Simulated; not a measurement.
Reactions of CH6BClSi, SMILES `CB([SiH3])Cl`.

Calculated with an electronic-structure code (gas phase, PBE0-D4/def2-TZVP geometries, no zero-point term in ΔE). CBS: MP2 limit from def2 TZ/QZ plus the TZ coupled-cluster correction, frozen cores. This one scheme is used for every species, atoms too. DFT in def2-TZVPP. B3LYP here is the variant with VWN-RPA as its local correlation; programs differ in this. Open shells (•) are unrestricted, without spin–orbit coupling. Spin–orbit coupling would lower the free atoms: a little for B, C, Cl, Si. Bonds to Se are less sure, by a few kJ/mol each and by 10 to 20 or more in all where they break to atoms, as the def2 sets lack core-valence functions. Scalar relativity is left out up to krypton. One conformer a species, not always the lowest.

| reaction | r2SCAN-D4 (kcal/mol) | B3LYP-D4 (kcal/mol) | PBE-D4 (kcal/mol) | B2PLYP (kcal/mol) |
| --- | --- | --- | --- | --- |
| `CB([SiH3])Cl` + `CCO` → `CCOB(C)Cl` + SiH₄ | -40.7 | -41.3 | -37.6 | -41.8 |
| `CB([SiH3])Cl` → `C[SiH2]BCl` | 4.0 | 3.8 | 4.3 | 3.4 |
| `CB([SiH3])Cl` → `C[B]Cl`• + `[SiH3]`• | 80.0 | 83.6 | 83.9 | 83.0 |
| `CB([SiH3])Cl` + H₂S → `CB([SiH3])S` + HCl | -0.4 | 0.0 | -1.2 | 0.3 |
| `CB([SiH3])Cl` + `NC=O` → `CNC=O` + `[SiH3]BCl` | 19.3 | 18.2 | 18.8 | 17.9 |
| `CB([SiH3])Cl` + `CC(C)(O)F` → `OB([SiH3])Cl` + `CC(C)(C)F` | -32.1 | -33.0 | -31.5 | -33.6 |
| `CB([SiH3])Cl` + `C=C(S)Cl` → `C=C(Cl)S[SiH3]` + `CBCl` | -17.4 | -17.5 | -15.8 | -17.9 |
| `CB([SiH3])Cl` → `CBCl` + `[SiH2]` | 57.1 | 50.9 | 54.8 | 49.9 |
| `CB([SiH3])Cl` + H₂Se → `CB(Cl)[SeH]` + SiH₄ | -22.5 | -21.9 | -21.2 | -22.9 |
| `CB([SiH3])Cl` → B• + C• + Cl• + 6 H• + Si• | 819.0 | 814.2 | 820.9 | 804.7 |

Task: Give the CCSD(T)/CBS values in the same order. (Estimate.)

Result: Computed: -40.6, 3.2, 87.7, -0.2, 18.3, -33.7, -17.9, 51.7, -22.8, 811.8 kcal/mol.

Largest T1 diagnostic: 0.016, for `NC=O`.

Wall times of runs on species here (2 to 14 atoms): PBE-D4/def2-TZVPP single point (22 runs), 0.2 to 4.9 s each on 2 to 4 threads, plus one NVIDIA H100 GPU for one of the runs; PBE0-D4/def2-TZVP vibrational analysis (20 runs), 0.9 s to 7.9 min each on 2 to 4 threads. They ran on various AMD EPYC, Arm Neoverse and Intel Xeon processors (where recorded). Some hosts and some GPUs were shared, and the program was a development build.
